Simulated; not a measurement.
`[SiH3]B1C[SiH]1[SiH3]`, relaxed with RKS PBE-D4/def2-SVP from a rough embedded geometry. The force threshold is 0.03 eV/Å; the program also tests the step.

Total charge 0; spin multiplicity 1.

Start:

```xyz
14

Si    0.817    1.970   -1.432
B     0.337    0.298   -0.745
C     0.241   -1.230   -0.954
Si    0.400   -1.093    0.763
Si   -1.427   -0.809    2.002
H     1.479    1.843   -2.792
H    -0.370    2.841   -1.618
H     1.759    2.652   -0.568
H     1.134   -1.727   -1.505
H    -0.769   -1.620   -1.260
H     1.806   -0.864    1.382
H    -1.320   -1.670    3.189
H    -2.543   -1.194    1.174
H    -1.545    0.603    2.364
```

(1) By how much does the energy fall, and how many steps does the optimiser take? (An estimate is asked.)

(2) Which bonds change most? (Best estimate.)

(3) Give the relaxed structure. (Best estimate.)

Results:

(1) Computed: 1.19 eV, in 17 steps, 1 of them rejected.

(2) Computed: C3–Si4 from 1.729 to 2.102 Å; Si1–B2 from 1.870 to 1.996 Å; B2–Si4 from 2.052 to 1.935 Å; Si4–Si5 from 2.226 to 2.339 Å.

(3) The program gave:
```xyz
14

Si    1.190    1.960   -1.841
B     0.173    0.550   -0.859
C     0.014   -0.936   -0.937
Si    0.167   -0.072    0.973
Si   -1.497   -1.205    2.165
H     1.797    1.488   -3.140
H     0.240    3.089   -2.165
H     2.291    2.541   -0.989
H     0.651   -1.571   -1.584
H    -0.882   -1.494   -0.600
H     1.480   -0.017    1.716
H    -1.041   -2.566    2.622
H    -2.691   -1.364    1.262
H    -1.891   -0.402    3.376
```
